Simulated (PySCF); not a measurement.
Static polarisabilities and like-pair C6 coefficients by linear response at CAM-B3LYP/def2-SVPD (PySCF, frozen core in the response, non-relativistic, gas phase), PBE0-D3(BJ)/def2-SVP geometries, one conformer each; atomic units unless stated. Spin–orbit coupling is left out although an atom past zinc is present.

| label | species | α | C6 |
| --- | --- | --- | --- |
| P | `BrC1=C2NC=CC2=CC=C1` | 120.7 | 5132 |
| Q | `C[NH][GeH]([GeH3])[GeH3]` | 124.8 | 4937 |
| R | `C#CBBr` | 59.6 | 1208 |
| S | `FC1=CC=C[SiH2]1` | 70.1 | 1834 |
| T | `C[PH](C)=O` | 53.2 | 1191 |
| U | `[PH](CC)(=O)CC` | 76.7 | 2527 |

**Question.** Estimate the unlike-pair coefficients by the rule C6(AB) = 2·C6(AA)·C6(BB) / [C6(AA)·αB/αA + C6(BB)·αA/αB], and compare with the geometric mean, for PQ, PR, PS, PU, QS, QU, RU and TU.

**Answer.** 
```json
{"pair": "PQ", "combination rule": "5027", "geometric mean": "5034", "ratio": "0.999"}
{"pair": "PR", "combination rule": "2490", "geometric mean": "2490", "ratio": "1.000"}
{"pair": "PS", "combination rule": "3067", "geometric mean": "3068", "ratio": "1.000"}
{"pair": "PU", "combination rule": "3583", "geometric mean": "3601", "ratio": "0.995"}
{"pair": "QS", "combination rule": "2999", "geometric mean": "3009", "ratio": "0.997"}
{"pair": "QU", "combination rule": "3492", "geometric mean": "3532", "ratio": "0.989"}
{"pair": "RU", "combination rule": "1735", "geometric mean": "1747", "ratio": "0.993"}
{"pair": "TU", "combination rule": "1734", "geometric mean": "1734", "ratio": "1.000"}
```

The rule is exact for one-pole polarisabilities and never exceeds the geometric mean; the two meet where both partners have the same effective excitation energy. These unlike-pair values are estimates, not computed integrals.

Time and hardware: 6 timed runs behind this (TDDFT CAM-B3LYP/def2-SVPD; inputs of 6 to 17 atoms) took 15 s to 5.4 min of wall time each (median 73 s), on one thread of various Arm Neoverse processors (where recorded). Some hosts were shared with other jobs, which can slow a run.
